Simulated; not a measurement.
The numbers below are computed, except where a source is named.
Species: Ta2+. Configuration: [Xe] 4f14 5d3.

Code: a radial shooting solver on a logarithmic mesh with Libxc functionals. Model: scalar-relativistic Kohn-Sham, PBE, spin-polarised, spherical densities, finite nucleus; open shells are filled with parallel spins first (spin-orbit coupling, left out, can overturn this in heavy ions); Fermi nuclear charge, rms radius 5.3507 fm.

Energy parts (eV):
part                       energy
total                  -424537.99
kinetic                 466290.66
electron-nucleus      -1047261.59
Hartree                 164998.08
exchange-correlation     -8565.14

Orbitals (lengths in bohr, moments of r in powers of bohr):
[
 {"orbital": "1s down", "occ.": "1", "eigenvalue (eV)": "-67362.17", "<1/r>": "85.40"},
 {"orbital": "1s up", "occ.": "1", "eigenvalue (eV)": "-67362.16", "<1/r>": "85.40"},
 {"orbital": "2s up", "occ.": "1", "eigenvalue (eV)": "-11586.99", "<1/r>": "19.96"},
 {"orbital": "2s down", "occ.": "1", "eigenvalue (eV)": "-11586.87", "<1/r>": "19.96"},
 {"orbital": "2p up", "occ.": "3", "eigenvalue (eV)": "-10158.31", "<1/r>": "18.15"},
 {"orbital": "2p down", "occ.": "3", "eigenvalue (eV)": "-10158.22", "<1/r>": "18.15"},
 {"orbital": "3s up", "occ.": "1", "eigenvalue (eV)": "-2666.270", "<1/r>": "7.387"},
 {"orbital": "3s down", "occ.": "1", "eigenvalue (eV)": "-2666.251", "<1/r>": "7.387"},
 {"orbital": "3p up", "occ.": "3", "eigenvalue (eV)": "-2241.141", "<1/r>": "6.836"},
 {"orbital": "3p down", "occ.": "3", "eigenvalue (eV)": "-2241.117", "<1/r>": "6.836"},
 {"orbital": "3d up", "occ.": "5", "eigenvalue (eV)": "-1744.469", "<1/r>": "6.463"},
 {"orbital": "3d down", "occ.": "5", "eigenvalue (eV)": "-1744.401", "<1/r>": "6.463"},
 {"orbital": "4s up", "occ.": "1", "eigenvalue (eV)": "-555.8778", "<1/r>": "3.134"},
 {"orbital": "4s down", "occ.": "1", "eigenvalue (eV)": "-555.7940", "<1/r>": "3.134"},
 {"orbital": "4p up", "occ.": "3", "eigenvalue (eV)": "-416.3742", "<1/r>": "2.851"},
 {"orbital": "4p down", "occ.": "3", "eigenvalue (eV)": "-416.2987", "<1/r>": "2.851"},
 {"orbital": "4d up", "occ.": "5", "eigenvalue (eV)": "-237.6347", "<1/r>": "2.532"},
 {"orbital": "4d down", "occ.": "5", "eigenvalue (eV)": "-237.5412", "<1/r>": "2.532"},
 {"orbital": "5s up", "occ.": "1", "eigenvalue (eV)": "-88.9260", "<1/r>": "1.207"},
 {"orbital": "5s down", "occ.": "1", "eigenvalue (eV)": "-87.7074", "<1/r>": "1.216"},
 {"orbital": "5p up", "occ.": "3", "eigenvalue (eV)": "-55.5857", "<1/r>": "1.009"},
 {"orbital": "5p down", "occ.": "3", "eigenvalue (eV)": "-53.8890", "<1/r>": "1.020"},
 {"orbital": "4f up", "occ.": "7", "eigenvalue (eV)": "-40.2229", "<1/r>": "1.998"},
 {"orbital": "4f down", "occ.": "7", "eigenvalue (eV)": "-39.9429", "<1/r>": "2.007"},
 {"orbital": "5d up", "occ.": "3", "eigenvalue (eV)": "-19.1802", "<1/r>": "0.6518"},
 {"orbital": "5d down", "occ.": "0", "eigenvalue (eV)": "-16.9261", "<1/r>": "0.6536"}
]

The highest occupied level is 5d up at -19.180 eV. The density falls to 0.001 e/bohr^3 at r = 3.73 bohr. The spin density at the nucleus is -13.70 e/bohr^3 (1s -0.03, 2s -0.82, 3s 0.20, 4s 0.88, 5s -13.92). For comparison, the ionisation energy in NIST's Atomic Spectra Database is 23 eV (theoretical). In exact Kohn-Sham theory the highest level is minus the ionisation energy, but local and semilocal functionals leave it too shallow, through self-interaction and a potential that decays too fast; potentials with the right tail come closer. Spin moment in Bohr magnetons: 3. Summed over all electrons, <r^2> = 41.17 bohr^2, which gives a Langevin (diamagnetic) susceptibility term of -32.6 x 10^-6 cm^3/mol. The electron density at the nucleus is 1.395e+06 e/bohr^3 (large components only).

Run on one thread of a shared host, so times are rough (Arm Neoverse V2): 0.29 s of CPU time, 0.29 s wall, 17 iterations on 2254 mesh points.
